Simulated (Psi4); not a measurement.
HO$_{2}$ (SMILES [O-]O), charge -1, singlet, at a GFN2-xTB geometry (a gas-phase anion, which may not be bound at this level). Base run: CAM-B3LYP/d-aug-cc-pVDZ run with Psi4 1.11.

Here is a job for Psi4.
```
memory 2 GB

molecule mol {
-1 1
O     0.054905    0.780938   -0.032516
O     0.039871   -0.675866   -0.028069
H    -0.758214   -0.840575    0.484680
}

set {
  basis d-aug-cc-pvdz
  reference rks
}

energy('cam-b3lyp')
print_variables()
```

Each row names what was changed in the base input (with any setting that the change needs).

```json
[
 {"change": "base", "ΔE vs base (µEh)": "0.0", "basis functions": "77", "orbitals kept": "77", "SCF cycles": "10"},
 {"change": "s_tolerance = 1e-4 (with s_orthogonalization canonical)", "ΔE vs base (µEh)": "0.0", "basis functions": "77", "orbitals kept": "77", "SCF cycles": "10"},
 {"change": "s_tolerance = 1e-6 (with s_orthogonalization canonical)", "ΔE vs base (µEh)": "0.0", "basis functions": "77", "orbitals kept": "77", "SCF cycles": "10"},
 {"change": "puream = off", "ΔE vs base (µEh)": "?", "basis functions": "?", "orbitals kept": "?", "SCF cycles": "10"},
 {"change": "s_tolerance = 1e-2 (with s_orthogonalization canonical)", "ΔE vs base (µEh)": "?", "basis functions": "77", "orbitals kept": "?", "SCF cycles": "10"},
 {"change": "s_tolerance = 1e-3 (with s_orthogonalization canonical)", "ΔE vs base (µEh)": "178", "basis functions": "77", "orbitals kept": "74", "SCF cycles": "10"},
 {"change": "s_tolerance = 1e-5 (with s_orthogonalization canonical)", "ΔE vs base (µEh)": "0.0", "basis functions": "77", "orbitals kept": "77", "SCF cycles": "10"},
 {"change": "s_orthogonalization = partialcholesky", "ΔE vs base (µEh)": "0.0", "basis functions": "77", "orbitals kept": "77", "SCF cycles": "10"},
 {"change": "s_orthogonalization = symmetric", "ΔE vs base (µEh)": "0.0", "basis functions": "77", "orbitals kept": "77", "SCF cycles": "10"}
]
```

**Question.** Complete the blanks.

**Answer.** 
- puream = off, ΔE vs base (µEh): -2501
- puream = off, basis functions: 83
- puream = off, orbitals kept: 83
- s_tolerance = 1e-2 (with s_orthogonalization canonical), ΔE vs base (µEh): 8814
- s_tolerance = 1e-2 (with s_orthogonalization canonical), orbitals kept: 69

A gas-phase anion may not be bound at this level; its values then depend on the basis.
